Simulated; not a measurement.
Values are calculated unless marked as measured or tabulated.
Task: These are the eigenvalues of the occupied orbitals of an atom or ion with whole-number occupations (eV). Level of theory: scalar-relativistic Kohn-Sham, SCAN, spin-polarised, spherical densities, finite nucleus; meta-GGA in the generalised Kohn-Sham scheme; Fermi nuclear charge, rms radius of each element as measured or else 0.836 A^(1/3) + 0.57 fm (a radial shooting solver on a logarithmic mesh with Libxc functionals).

orbital  eigenvalue
1s up     -110591.4
1s down   -110581.4
2s up     -25316.29
2s down   -25309.53
2p up     -22327.46
2p down   -22316.88
3s up     -10096.11
3s down   -10060.78
3p up     -9226.138
3p down   -9191.260

Which element is it, and in what charge state? The configuration may be excited. Open shells, if any, are filled with parallel spins first.

Result: Z = 88, radium, charge +72: Ra72+ in [Ne] 3s2 3p4. The list shows which subshells hold electrons but not how many an open one holds; the 1s level, -4064.2 hartree, gives Z - s = 90.2 by -(Z - s)^2/2, which with screening and relativity narrows Z to a few neighbours, and the depths of the outer levels then fix element, charge and occupations together.

Cost: the run behind this took 0.1 s (wall time) on one thread (processor not recorded).
